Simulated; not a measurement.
A geometry optimisation was started from the structure below. C2H7FSi (intended: SMILES C[SiH](C)F), every atom displaced at random, sigma 0.30 A.

```xyz
11

C     -1.2828    -0.1886    -0.1360
Si    -0.5552     0.8627    -0.1387
C      1.6055    -0.7475     0.3191
F     -0.4296     1.6752     0.5708
H     -1.8944    -0.3793     1.1977
H     -1.6384    -0.9576    -0.2180
H     -2.1236     0.3644    -0.1991
H      0.3030     1.4335    -1.6936
H      2.1821    -0.9430     1.1865
H      2.1890    -0.0191    -0.1983
H      1.6445    -1.1006    -0.6905
```
Charge 0, spin multiplicity 1.

Question: What does the optimisation end at, by PBE0/def2-TZVP, restricted?

Answer: After 13 energy evaluations the energy has fallen by 729.7 kcal/mol and the intended bonds are there. Against the start: No longer counted as bonds: Si2–H7 (1.65 → 2.47 Å). Newly counted as bonds: C1–H5 (1.48 → 1.09 Å), Si2–C3 (2.73 → 1.86 Å), Si2–H8 (1.87 → 1.49 Å). The end point (Cs): minimum.

Final geometry:
Bonds (Å): C1–Si2 1.857, C1–H5 1.093, C1–H6 1.094, C1–H7 1.092, Si2–C3 1.857, Si2–F4 1.609, Si2–H8 1.488, C3–H9 1.093, C3–H10 1.092, C3–H11 1.094; angles (°): Si2–C1–H5 111.2, Si2–C1–H6 110.5, Si2–C1–H7 110.9, H5–C1–H6 108.0, H5–C1–H7 108.2, H6–C1–H7 107.9, C1–Si2–C3 112.9, C1–Si2–F4 108.2, C1–Si2–H8 110.5, C3–Si2–F4 108.2, C3–Si2–H8 110.5, F4–Si2–H8 106.4, Si2–C3–H9 111.2, Si2–C3–H10 110.9, Si2–C3–H11 110.5, H9–C3–H10 108.2, H9–C3–H11 108.0, H10–C3–H11 107.9.

Bonds are judged by distance (1.2 times the sum of covalent radii, 1.32 for bridging hydrogen, 1.5 where pieces are held stiffly; atoms across a flat four-ring of two O, N, S or halogen bridges, and doubly bridged s-block atoms, are not joined).
